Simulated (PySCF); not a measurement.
**Bonding in cis-azobenzene**

Species: cis-azobenzene, C₁₂H₁₀N₂.
SMILES with atom numbers: `[cH:1]1[cH:2][cH:3][c:4](/[N:5]=[N:6]\[c:7]2[cH:8][cH:9][cH:10][cH:11][cH:12]2)[cH:13][cH:14]1` (hydrogens: H15 on C1; H16 on C2; H17 on C3; H18 on C8; H19 on C9; H20 on C10; H21 on C11; H22 on C12; H23 on C13; H24 on C14)

Cartesian coordinates in Å at the PBE0-D3(BJ)/def2-SVP level; atoms count from 1:
```xyz
24
C12H10N2 angstrom
C     -3.3009    0.5724    0.1999
C     -3.2964   -0.7735    0.5672
C     -2.2751   -1.6129    0.1335
C     -1.2206   -1.0934   -0.6247
N     -0.2515   -2.0170   -1.0977
N      0.9670   -1.8036   -1.0684
C      1.5539   -0.7008   -0.3934
C      2.5769   -0.0191   -1.0611
C      3.2431    1.0251   -0.4274
C      2.9322    1.3565    0.8917
C      1.9480    0.6392    1.5733
C      1.2508   -0.3819    0.9369
C     -1.2308    0.2537   -1.0099
C     -2.2757    1.0759   -0.6021
H     -4.1129    1.2267    0.5250
H     -4.1056   -1.1772    1.1802
H     -2.2696   -2.6774    0.3776
H      2.8281   -0.3199   -2.0804
H      4.0243    1.5721   -0.9605
H      3.4689    2.1636    1.3952
H      1.7173    0.8804    2.6136
H      0.4774   -0.9397    1.4675
H     -0.4252    0.6478   -1.6318
H     -2.2871    2.1240   -0.9104
```

Bond orders from the PBE0/pcSseg-1 density (PySCF). The structure is a single PBE0-D3(BJ)/def2-SVP conformer in the gas phase; no vibrational or solvent corrections.

Problem. Where do the orders between heavy atoms depart from those drawn in the SMILES?

Solution. The largest departure is 0.211, at N5–N6 (drawn double, 1.789), counting aromatic bonds as 1.5. The bonds drawn aromatic range from 1.34 to 1.44.

Problem. Set the Mayer orders of the bonds between heavy atoms beside their lengths.

Solution. 
```json
{"bond": "C1–C2", "drawn as": "aromatic", "length (Å)": "1.395", "Mayer order": "1.423"}
{"bond": "C2–C3", "drawn as": "aromatic", "length (Å)": "1.391", "Mayer order": "1.439"}
{"bond": "C3–C4", "drawn as": "aromatic", "length (Å)": "1.399", "Mayer order": "1.383"}
{"bond": "C4–N5", "drawn as": "single", "length (Å)": "1.420", "Mayer order": "0.982"}
{"bond": "N5–N6", "drawn as": "double", "length (Å)": "1.237", "Mayer order": "1.789"}
{"bond": "N6–C7", "drawn as": "single", "length (Å)": "1.420", "Mayer order": "0.982"}
{"bond": "C7–C8", "drawn as": "aromatic", "length (Å)": "1.399", "Mayer order": "1.383"}
{"bond": "C8–C9", "drawn as": "aromatic", "length (Å)": "1.391", "Mayer order": "1.439"}
{"bond": "C9–C10", "drawn as": "aromatic", "length (Å)": "1.395", "Mayer order": "1.423"}
{"bond": "C10–C11", "drawn as": "aromatic", "length (Å)": "1.396", "Mayer order": "1.422"}
{"bond": "C11–C12", "drawn as": "aromatic", "length (Å)": "1.391", "Mayer order": "1.444"}
{"bond": "C4–C13", "drawn as": "aromatic", "length (Å)": "1.401", "Mayer order": "1.336"}
{"bond": "C13–C14", "drawn as": "aromatic", "length (Å)": "1.391", "Mayer order": "1.444"}
{"bond": "C14–C1", "drawn as": "aromatic", "length (Å)": "1.396", "Mayer order": "1.422"}
{"bond": "C12–C7", "drawn as": "aromatic", "length (Å)": "1.401", "Mayer order": "1.336"}
```

By pair of heavy elements: C–C: lowest C4–C13 and C12–C7 (1.336, 1.401 Å), highest C11–C12 and C13–C14 (1.444, 1.391 Å). C–N: all 2 within 0.02 of one another (0.982 to 0.982). Bonds named together lie within 0.004.

Problem. And the bonds to hydrogen?

Solution. C–H: 0.95 to 0.96 (10 bonds).

Problem. Sum the orders of all bonds at each heavy atom with more than one neighbour and set the sums beside the valence in the SMILES.

Solution. C1 3.810 (drawn 4), C2 3.823 (drawn 4), C3 3.782 (drawn 4), C4 3.701 (drawn 4), N5 2.771 (drawn 3), N6 2.771 (drawn 3), C7 3.701 (drawn 4), C8 3.782 (drawn 4), C9 3.823 (drawn 4), C10 3.810 (drawn 4), C11 3.825 (drawn 4), C12 3.729 (drawn 4), C13 3.728 (drawn 4), C14 3.825 (drawn 4). Orders between atoms that aren't bonded are not in these sums.

Mayer orders depend on the basis set.

The run behind these numbers computed NMR shieldings as well. The run took 58 s wall, 2.2 min CPU on Intel Xeon Platinum 8488C, 2 threads, shared host, and the process peaked at 2.1 GiB of memory.
